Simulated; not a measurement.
Values are calculated unless marked as measured or tabulated.
All-electron atom: I3+ in [Kr] 4d10 5s2 5p2 (the NIST ground configuration).

Code: a radial shooting solver on a logarithmic mesh with Libxc functionals. Model: scalar-relativistic Kohn-Sham, LDA (Slater exchange, Perdew-Wang correlation), spin-polarised, spherical densities, point nucleus; open shells are filled with parallel spins first (spin-orbit coupling, left out, can overturn this in heavy ions).

Energy parts (hartree):
total: -7108.40143
kinetic: 7459.82438
electron-nucleus: -17146.81504
Hartree: 2752.78707
exchange-correlation: -174.19784

Orbitals (lengths in bohr, moments of r in powers of bohr; r(max) is where P^2 peaks):
| orbital | occ. | eigenvalue (hartree) | <r^4> | r(max) |
|---|---|---|---|---|
| 1s up | 1 | -1212.043 | 2.649e-06 | 0.01756 |
| 1s down | 1 | -1212.040 | 2.649e-06 | 0.01756 |
| 2s up | 1 | -188.3166 | 0.0004515 | 0.09921 |
| 2s down | 1 | -188.3147 | 0.0004515 | 0.09921 |
| 2p up | 3 | -169.2402 | 0.0003260 | 0.07949 |
| 2p down | 3 | -169.2374 | 0.0003260 | 0.07950 |
| 3s up | 1 | -38.94619 | 0.01944 | 0.2860 |
| 3s down | 1 | -38.94304 | 0.01944 | 0.2860 |
| 3p up | 3 | -32.76360 | 0.02039 | 0.2796 |
| 3p down | 3 | -32.76017 | 0.02039 | 0.2796 |
| 3d up | 5 | -23.47723 | 0.01779 | 0.2315 |
| 3d down | 5 | -23.47401 | 0.01778 | 0.2315 |
| 4s up | 1 | -7.81118 | 0.5641 | 0.6800 |
| 4s down | 1 | -7.80430 | 0.5625 | 0.6801 |
| 4p up | 3 | -5.86877 | 0.7787 | 0.7144 |
| 4p down | 3 | -5.86102 | 0.7737 | 0.7144 |
| 4d up | 5 | -3.03479 | 1.655 | 0.7773 |
| 4d down | 5 | -3.02233 | 1.614 | 0.7769 |
| 5s up | 1 | -1.74639 | 20.21 | 1.651 |
| 5s down | 1 | -1.68792 | 20.21 | 1.640 |
| 5p up | 2 | -1.29750 | 36.05 | 1.882 |
| 5p down | 0 | -1.23668 | 37.36 | 1.874 |

The highest occupied level is 5p up at -35.307 eV. The density falls to 0.001 e/bohr^3 at r = 3.64 bohr. Summed over all electrons, <r^2> = 34.70 bohr^2, which gives a Langevin (diamagnetic) susceptibility term of -27.5 x 10^-6 cm^3/mol. Spin moment in Bohr magnetons: 2.

Cost: the run behind this took 0.21 s on one thread (processor not recorded).
